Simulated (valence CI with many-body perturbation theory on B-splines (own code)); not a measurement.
Values are calculated unless marked as measured or tabulated.
# A CI+MBPT run for Md52+

Level of theory: relativistic CI+MBPT: three valence electrons over a frozen Dirac-Fock core [Kr] 4d10, radial functions for each j: 7 s, 7 p, 7 d, 7 f, 4 g, 2 h, with the one-electron correlation potential Σ1 (screened to all orders), the two-electron term Σ2, the three-electron term Σ3, Breit, model QED; selected single and double excitations, second order for the rest, scaled by the run's own slope (own B-spline code, finite nucleus).

Command, and the settings that its task file holds:

```sh
python run_cv.py task.json out
```

```
atom Md  Z=101  mass_number=258  rms_radius_fm=5.8921
core [Kr] 4d10
valence 4f3
avg = 1
basis = M
beyond = 1
breit = 1
cap = 32000
capref = 2200
cscale = 1
de = 0.0
dress = 0
eps = 2e-08
extrap = 1
h = 0.27
hh = 1
l2 = 3
lcore = 6
maxit = 60
n2 = 5
natural = 1
nlev = 190
nno = [4, 4, 4, 5, 3, 2]
nroot = 40
nsp = [3, 3, 3, 2, 1, 0]
pt2 = 1
qed = 1
rpa = 1
s1 = 1
s2 = 1
s3 = 1
screen = 1
tol = 2e-05
whole = 1
```

It took 41 s on 1 thread of Intel(R) Xeon(R) Processor @ 2.30GHz, on a shared host.

Log. The first blocks belong to the next ion, which gives the ionisation energy. Fields: 2J, parity (1 odd), roots, reference size, generating configurations, candidates as configurations/state functions, variational space P, stored matrix elements, Davidson steps; e2 is the range of second-order energies in hartree. The first line gives the box (bohr), its intervals, the orbitals and the steps of their self-consistent field. Window is the range of levels sought, series limit the energy at which the first omitted orbital would enter, core excitation an estimate of the first excitation out of the core, left out the lowest levels not solved, and shifts from estimates the range by which levels moved from their first estimate, all in cm⁻¹.

```
rmax 2.8 intervals 56 orbitals 61 references ['4f3', '4f2 5s', '4f2 5p', '4f2 5d', '4f 5s2'] scf 3 t 1.1
2J=8 par=0 roots 2 ref 30 generators 2 cand 611/611 P 477/477 nnz 0 it 0
2J=8 par=0 roots 2 ref 30 generators 2 cand 164/164 P 575/575 nnz 0 it 0
   second order: generators 6 cand 66/66 e2 -0.00000 -0.00000
2J=4 par=0 roots 2 ref 45 generators 3 cand 659/659 P 554/554 nnz 0 it 0
2J=4 par=0 roots 2 ref 45 generators 3 cand 150/150 P 656/656 nnz 0 it 0
   second order: generators 4 cand 48/48 e2 -0.00000 -0.00000
2J=0 par=0 roots 2 ref 17 generators 2 cand 205/205 P 221/221 nnz 0 it 0
2J=0 par=0 roots 2 ref 17 generators 2 cand 1/1 P 222/222 nnz 0 it 0
   second order: generators 2 cand 0/0 e2 -0.00000 -0.00000
reference levels 1539, estimated 89, window 4560700 1/cm; series limit 14044134, core excitation 2850438
2J=9 par=1 roots 8 ref 117 generators 6 cand 1650/4508 P 1556/5011 nnz 6.2e+06 it 5
2J=9 par=1 roots 8 ref 117 generators 6 cand 859/2113 P 1968/6176 nnz 9e+06 it 5
   second order: generators 7 cand 447/948 e2 -0.00001 -0.00000
2J=3 par=1 roots 7 ref 110 generators 6 cand 1427/3234 P 1727/4249 nnz 4.1e+06 it 4
2J=3 par=1 roots 7 ref 110 generators 8 cand 1565/3433 P 2115/5179 nnz 5.8e+06 it 4
   second order: generators 10 cand 1993/4631 e2 -0.00001 -0.00000
2J=5 par=1 roots 8 ref 130 generators 6 cand 1817/4792 P 1704/5313 nnz 6.5e+06 it 4
2J=5 par=1 roots 8 ref 130 generators 8 cand 1779/4312 P 2135/6472 nnz 9.2e+06 it 5
   second order: generators 9 cand 2176/5927 e2 -0.00001 -0.00000
2J=11 par=1 roots 6 ref 91 generators 4 cand 1285/3203 P 1351/4260 nnz 4.6e+06 it 5
2J=11 par=1 roots 6 ref 91 generators 4 cand 734/1534 P 1662/5086 nnz 6.5e+06 it 4
   second order: generators 6 cand 1006/2082 e2 -0.00000 -0.00000
2J=13 par=1 roots 4 ref 56 generators 4 cand 698/1662 P 1291/3316 nnz 2.7e+06 it 3
2J=13 par=1 roots 4 ref 56 generators 5 cand 808/1779 P 1514/3866 nnz 3.7e+06 it 3
   second order: generators 6 cand 1151/2653 e2 -0.00000 -0.00000
2J=7 par=1 roots 8 ref 132 generators 5 cand 1843/5162 P 1572/5407 nnz 7.1e+06 it 4
2J=7 par=1 roots 8 ref 132 generators 6 cand 1831/4580 P 2013/6682 nnz 1e+07 it 4
   second order: generators 9 cand 2231/6402 e2 -0.00001 -0.00000
2J=15 par=1 roots 3 ref 29 generators 3 cand 521/1062 P 750/1954 nnz 0 it 3
...
2J=1 par=0 roots 2 ref 65 generators 4 cand 1468/2354 P 1626/2657 nnz 1.5e+06 it 4
   second order: generators 7 cand 1800/2797 e2 -0.00001 -0.00000
2J=11 par=0 roots 2 ref 99 generators 2 cand 1291/3663 P 1060/3047 nnz 2.2e+06 it 4
2J=11 par=0 roots 2 ref 99 generators 2 cand 985/2734 P 1478/4355 nnz 4.5e+06 it 5
   second order: generators 4 cand 1840/4798 e2 -0.00001 -0.00001
2J=13 par=0 roots 1 ref 69 generators 2 cand 927/2581 P 968/2292 nnz 0 it 3
2J=13 par=0 roots 1 ref 69 generators 2 cand 688/1928 P 1255/3133 nnz 2.4e+06 it 4
   second order: generators 4 cand 1387/3406 e2 -0.00001 -0.00001
left out: unestimated 6768073, estimated 4805399, shifts from estimates -3 to 5
operators 3.7
```

The Davidson iterations converged.

The last digits are not significant, and no measured levels were compared; by estimate large intervals hold to a few tenths of a per cent, small ones and those within an open d or f shell to about a per cent. The list stops below the first excitations out of the core.

* Valence energy: -331.7067 hartree
* Ionisation energy: 2921.7 eV (NIST: 2860 ± 150 eV (theoretical))
* Reference configurations for the orbitals: 4f3, 4f2 5s, 4f2 5p, 4f2 5d, 4f 5s2
* Radial orbitals: 61
* Box radius: 2.817 bohr
* Largest variational space: 6682
* Lowest levels: (4f5/2^3) J=9/2 0, (4f5/2^3) J=3/2 68443, (4f5/2^3) J=5/2 112750, (4f5/2^2 4f7/2) J=11/2 [a] 185700, (4f5/2^2 4f7/2) J=9/2 [a] 221250, (4f5/2^2 4f7/2) J=13/2 245570, (4f5/2^2 4f7/2) J=5/2 [a] 247410, (4f5/2^2 4f7/2) J=3/2 [a] 249970, (4f5/2^2 4f7/2) J=7/2 [a] 250880, (4f5/2^2 4f7/2) J=15/2 277610, (4f5/2^2 4f7/2) J=7/2 [b] 282120, (4f5/2^2 4f7/2) J=1/2 302320, (4f5/2^2 4f7/2) J=5/2 [b] 302470, (4f5/2^2 4f7/2) J=3/2 [b] 303400 cm⁻¹

Levels are named by their leading jj configuration (3d3/2^4 stands for four electrons in 3d with j = 3/2), which in mixed levels can hold well under half, so a name can repeat and another be missing. Letters in brackets count levels of one name in rising energy.
